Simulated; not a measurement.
Task: Predict a relaxed structure of the cluster Zr2C2, charge 0, singlet, at PBE0-D4/def2-TZVP.

Result: 
| atom | x (Å) | y (Å) | z (Å) |
| --- | --- | --- | --- |
| Zr1 | 0.148 | -0.697 | -1.663 |
| Zr2 | 1.096 | -0.487 | 0.650 |
| C3 | -0.704 | 0.421 | -0.113 |
| C4 | -0.540 | 0.763 | 1.126 |
Point group Cs (tolerance 0.1 Å). This is one stationary point.

In the def2 sets Zr takes a core potential; there is no spin–orbit coupling. The structure comes from a short search, and lower isomers may exist.

Time and hardware: the PBE0-D4/def2-TZVP relaxation behind this (4 atoms in its input) took 10 s (wall time) on 4 threads of Arm Neoverse V1. The host was shared, so the time is rough. The program was a development build.
